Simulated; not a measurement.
Ac3+, configuration [Xe] 4f14 5d9 6s2 6p6 5f1 (not the ground configuration).

All-electron calculation, Dirac Kohn-Sham, exchange-only B88, spin-unpolarised, spherical densities, finite nucleus; open shells are shared between the two j in proportion to 2j + 1; Fermi nuclear charge, rms radius 5.6697 fm. Program: a radial shooting solver on a logarithmic mesh with Libxc functionals.

Energy parts (eV):
total: -701119.82
kinetic: 843550.53
electron-nucleus: -1793702.83
Hartree: 261165.38
exchange: -12132.90

Orbitals (lengths in bohr, moments of r in powers of bohr):
| orbital | occ. | eigenvalue (eV) | <r^2> |
|---|---|---|---|
| 1s1/2 | 2 | -106793.7 | 0.0002874 |
| 2s1/2 | 2 | -19718.60 | 0.004257 |
| 2p1/2 | 2 | -19010.69 | 0.002950 |
| 2p3/2 | 4 | -15760.34 | 0.004119 |
| 3s1/2 | 2 | -4936.044 | 0.02752 |
| 3p1/2 | 2 | -4610.955 | 0.02479 |
| 3p3/2 | 4 | -3868.774 | 0.03097 |
| 3d3/2 | 4 | -3341.571 | 0.02334 |
| 3d5/2 | 6 | -3188.400 | 0.02499 |
| 4s1/2 | 2 | -1245.701 | 0.1288 |
| 4p1/2 | 2 | -1100.102 | 0.1290 |
| 4p3/2 | 4 | -909.9306 | 0.1575 |
| 4d3/2 | 4 | -674.5528 | 0.1586 |
| 4d5/2 | 6 | -639.2837 | 0.1679 |
| 4f5/2 | 6 | -330.7517 | 0.1663 |
| 4f7/2 | 8 | -321.8644 | 0.1711 |
| 5s1/2 | 2 | -286.7323 | 0.5689 |
| 5p1/2 | 2 | -231.6531 | 0.6241 |
| 5p3/2 | 4 | -188.5567 | 0.7630 |
| 5d3/2 | 3.6 | -107.7108 | 0.9976 |
| 5d5/2 | 5.4 | -101.3943 | 1.060 |
| 5f5/2 | 0.428571 | -21.6956 | 3.151 |
| 5f7/2 | 0.571429 | -21.1136 | 3.298 |
| 6s1/2 | 2 | -62.2316 | 2.768 |
| 6p1/2 | 2 | -46.4781 | 3.458 |
| 6p3/2 | 4 | -39.1780 | 4.320 |
| 6d3/2 | 0 | -20.8341 | 8.136 |
| 6d5/2 | 0 | -20.1603 | 8.635 |
| 7s1/2 | 0 | -20.0257 | 13.59 |

The highest occupied level is 5f7/2 at -21.114 eV. The electron density at the nucleus is 4.848e+06 e/bohr^3.

Cost: the run behind this took 0.26 s of wall time on one thread (processor not recorded).
